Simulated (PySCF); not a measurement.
Species: C7H13FO.
Numbering: `[CH3:1][C:2]([CH3:3])([CH3:4])[CH2:5][CH2:6][C:7](=[O:8])[F:9]` (hydrogens: H10, H11, H12 on C1; H13, H14, H15 on C3; H16, H17, H18 on C4; H19, H20 on C5; H21, H22 on C6)

The same species was optimised twice, with GFN2-xTB and with PBE0-D3(BJ)/def2-SVP (PySCF), and the same property calculations (PySCF, gas phase) were run on both structures.

| coordinate | GFN2-xTB | PBE0-D3(BJ)/def2-SVP | change |
| --- | --- | --- | --- |
| C7–F9 (Å) | 1.374 | 1.343 | -0.031 |
| C5–C6 (Å) | 1.531 | 1.522 | -0.009 |
| C6–C7 (Å) | 1.491 | 1.498 | +0.007 |
| C7=O8 (Å) | 1.179 | 1.184 | +0.005 |
| C2–C3 (Å) | 1.533 | 1.530 | -0.003 |
| C2–C4 (Å) | 1.529 | 1.531 | +0.002 |
| C2–C5 (Å) | 1.540 | 1.542 | +0.002 |
| C1–C2 (Å) | 1.531 | 1.531 | 0.000 |
| C6–C7–O8 (°) | 130.6 | 128.6 | -2.0 |
| O8–C7–F9 (°) | 118.7 | 120.3 | +1.6 |
| C5–C6–C7 (°) | 112.3 | 114.0 | +1.7 |
| C2–C5–C6 (°) | 115.0 | 116.0 | +1.0 |
| C1–C2–C5 (°) | 110.8 | 110.2 | -0.6 |
| C4–C2–C5 (°) | 111.1 | 111.5 | +0.4 |
| C6–C7–F9 (°) | 110.7 | 111.0 | +0.3 |
| C1–C2–C3 (°) | 108.8 | 109.0 | +0.2 |
| C1–C2–C5–C6 (°) | 66 | 68 | +2 |
| C2–C5–C6–C7 (°) | 81 | 87 | +6 |
| C5–C6–C7–O8 (°) | 35 | 19 | -16 |

Rotational constants: A = 2806, B = 944.5, C = 907.2 MHz (GFN2-xTB) against A = 2909, B = 904.3, C = 859.2 MHz (PBE0-D3(BJ)/def2-SVP). Point groups within 0.08 Å: C1 and C1.

On the GFN2-xTB structure: HOMO (eV) -8.91 [PBE0/pcSseg-1]; LUMO (eV) -0.37 [PBE0/pcSseg-1]; dipole (D) 3.05 [PBE0/pcSseg-1]; GIAO shielding of C1/C3/C4 (mean) (ppm) 156.3 [PBE0/pcSseg-1]; GIAO shielding of C2 (ppm) 154.0 [PBE0/pcSseg-1]; GIAO shielding of C5 (ppm) 145.9 [PBE0/pcSseg-1]; GIAO shielding of C6 (ppm) 156.1 [PBE0/pcSseg-1]; GIAO shielding of C7 (ppm) 12.0 [PBE0/pcSseg-1]; GIAO shielding of O8 (ppm) -110.8 [PBE0/pcSseg-1]; GIAO shielding of F9 (ppm) 101.1 [PBE0/pcSseg-1].

Q: What do these properties become on the PBE0-D3(BJ)/def2-SVP structure?

A: 
| property | level | on GFN2-xTB | on PBE0-D3(BJ)/def2-SVP | change |
| --- | --- | --- | --- | --- |
| HOMO (eV) | PBE0/pcSseg-1 | -8.91 | -8.83 | +0.08 |
| LUMO (eV) | PBE0/pcSseg-1 | -0.37 | -0.28 | +0.09 |
| dipole (D) | PBE0/pcSseg-1 | 3.05 | 2.87 | -0.18 |
| energy, GFN2-xTB geometry as zero (kcal/mol) | PBE0/pcSseg-1 | 0.0 | -1.1 | -1.1 |
| GIAO shielding of C1/C3/C4 (mean) (ppm) | PBE0/pcSseg-1 | 156.3 | 154.3 | -2.0 |
| GIAO shielding of C2 (ppm) | PBE0/pcSseg-1 | 154.0 | 154.0 | 0.0 |
| GIAO shielding of C5 (ppm) | PBE0/pcSseg-1 | 145.9 | 147.6 | +1.7 |
| GIAO shielding of C6 (ppm) | PBE0/pcSseg-1 | 156.1 | 155.5 | -0.6 |
| GIAO shielding of C7 (ppm) | PBE0/pcSseg-1 | 12.0 | 11.5 | -0.5 |
| GIAO shielding of O8 (ppm) | PBE0/pcSseg-1 | -110.8 | -114.2 | -3.4 |
| GIAO shielding of F9 (ppm) | PBE0/pcSseg-1 | 101.1 | 125.7 | +24.6 |

The heavy atoms differ by 0.135 Å rms after alignment. Among bonds between heavy atoms C7–F9 changes most (-0.031 Å). Changes are differences of the printed values. Neither structure is proved a minimum here.

Conformer computed: `[CH3:1][C:2]([CH3:3])([CH3:4])[CH2:5][CH2:6][C:7](=[O:8])[F:9]`: C1–C2–C5–C6 68°, C2–C5–C6–C7 87°, C5–C6–C7–O8 19°.

Wall-clock times with 22 atoms in the input: PBE0/pcSseg-1 NMR shielding (2 runs), 33 to 54 s each; PBE0-D3(BJ)/def2-SVP geometry optimisation, 6.5 min. They ran on one thread of Arm Neoverse V1 or Arm Neoverse V2. This isn't a like-for-like benchmark. The hosts were shared, so the times are rough.
